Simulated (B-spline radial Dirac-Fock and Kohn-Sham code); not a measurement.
# Binding energies of U¹¹⁺

System: U¹¹⁺ in the configuration [Xe] 4f14 5d10 6s2 6p1; nuclear rms radius 5.8571 fm (A = 238).

Model: Dirac-Fock ΔSCF + Breit + QED. Program: a B-spline atomic structure program. The model has no electron correlation. Energies are counted from the vacuum level.

All terms are in eV, carry their sign (relaxation lowers the binding energy) and add up to the binding energy; ⟨r⟩ is the mean radius of the orbital in the initial state.

```
subshell  −ε (Koopmans)  relaxation    Gaunt  retardation      QED  binding energy  ⟨r⟩ (bohr)
      1s       116606.3      -99.04  -531.04        51.28  -256.09        115771.4       0.014
      2s        22102.0      -57.13   -64.47         5.00   -42.33         21943.1       0.057
   2p1/2        21292.1      -62.96  -108.89        10.44    -3.27         21127.4       0.046
   2p3/2        17460.6      -56.89   -69.06        16.44    -5.48         17345.6       0.056
      3s         5787.9      -30.02   -12.71         0.98    -9.95          5736.2       0.147
   3p1/2         5420.3      -31.62   -21.53         1.69    -1.05          5367.8       0.138
   3p3/2         4528.4      -28.30   -13.18         3.31    -1.46          4488.8       0.157
   3d3/2         3948.8      -31.99    -9.59         0.93     0.71          3908.8       0.135
   3d5/2         3769.2      -30.89    -6.71         1.02     0.26          3732.9       0.141
      4s         1642.8      -11.39    -2.90         0.23    -2.63          1626.1       0.320
   4p1/2         1475.9      -11.56    -5.02         0.38    -0.21          1459.5       0.318
   4p3/2         1240.2       -9.89    -2.76         0.79    -0.32          1228.0       0.353
   4d3/2          973.4      -10.15    -1.56         0.13     0.22           962.1       0.350
   4d5/2          929.7       -9.66    -0.87         0.15     0.11           919.5       0.361
   4f5/2          577.9      -10.45     0.10        -0.09     0.20           567.7       0.351
   4f7/2          566.7      -10.18     0.41        -0.09     0.16           557.0       0.356
      5s          503.6       -2.63    -0.64         0.05    -0.64           499.7       0.668
   5p1/2          435.6       -2.50    -1.08         0.07    -0.02           432.1       0.695
   5p3/2          379.1       -1.98    -0.55         0.18    -0.05           376.7       0.765
   5d3/2          274.9       -1.67    -0.20         0.01     0.07           273.1       0.841
   5d5/2          266.1       -1.53    -0.07         0.02     0.04           264.6       0.866
      6s          195.1       -0.35    -0.17         0.01    -0.18           194.4       1.332
      6p          164.5       -0.21    -0.20         0.04    -0.01           164.1       1.539
```

For the deepest level, K (1s), the Breit terms make up -0.414 % of the binding energy, QED -0.221 % and orbital relaxation -0.086 %.

Spin-orbit splittings: 2p 3781.7 eV, 3p 879.0 eV, 3d 176.0 eV, 4p 231.5 eV, 4d 42.58 eV, 4f 10.70 eV, 5p 55.40 eV, 5d 8.54 eV.

Going to the tabulated ground configuration of the next ion removes an electron from P2,3 (6p), computed at 164.1 eV. NIST lists 173 ± 2.5 eV as the ionisation energy of this species (theoretical), +8.90 eV from the computed value. Where a p, d or f shell is open in either ion the computed value averages over both j values and all terms, while the table refers to the lowest levels; that difference holds spin-orbit splitting (largest in heavy or highly charged ions), term energies where several electrons share open shells, and correlation, and it can reach 10 % or more.
